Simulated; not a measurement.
PBE against PBE0 for BiBr2. Each level is taken at its own relaxed geometries (where no basis is named, def2-TZVP with def2 ECPs; DFT functionals carry a dispersion term only where D3 is named).

The structure compared is the lowest at PBE0 among those that both levels reach and that pass the checks made (modes over 15 cm⁻¹, clear bonding, no singlet with degenerate open orbitals and, where defined, T1 under 0.022 for singlets or 0.03 for open shells and <S²> within 0.1 of the pure value). Its geometry at PBE:

```xyz
3

Bi     0.9409     0.4786     0.3182
Br    -0.7873     1.2581    -1.4742
Br    -0.1535    -1.7366     1.1560
```
Charge 0, spin multiplicity 2.

```
quantity                                                PBE  r2SCAN  B3LYP (VWN5)  PBE0
----------------------------------------------------  -----  ------  ------------  ----
mean Br–Bi bond of the doublet (Å)                    2.609   2.591         2.615   [?]
highest mode of the doublet (cm⁻¹)                      218     227           218   [?]
harmonic zero-point energy of the doublet (kcal/mol)   0.70    0.73          0.71   [?]
```

Estimate the withheld PBE0 values from the levels shown.


- mean Br–Bi bond of the doublet (Å), PBE0: 2.582
- highest mode of the doublet (cm⁻¹), PBE0: 230
- harmonic zero-point energy of the doublet (kcal/mol), PBE0: 0.74

PBE − PBE0: mean Br–Bi bond of the doublet (Å) +0.027; highest mode of the doublet (cm⁻¹) -12; harmonic zero-point energy of the doublet (kcal/mol) -0.04.

Open shells are unrestricted. Only some starts were tried; other isomers or loose complexes may lie lower. Multiplicity 4 is left out (borderline bonding at PBE0). Modes are matched by rank, not by symmetry. The multiplicity alone is fixed; the levels may sit in different spatial states. 

PBE0 is itself an approximate functional, so these are differences between two approximations. Differences are taken before rounding.
Like structures have the same bonds, angles within 12° and torsions within 30°; open shells and d-metal species must also agree within 0.045 Å and 12 % in the top mode, and such a diatomic may not be both longer by over 0.015 Å and stiffer by over 3 % at one level, to screen out the grossest mismatches of electronic state.
Spin–orbit coupling is left out, which matters for heavy atoms.
Bonds are judged by distance (1.2 times the sum of covalent radii, 1.32 for bridging hydrogen, 1.5 where pieces are held stiffly; atoms across a flat four-ring of two O, N, S or halogen bridges, and doubly bridged s-block atoms, are not joined).
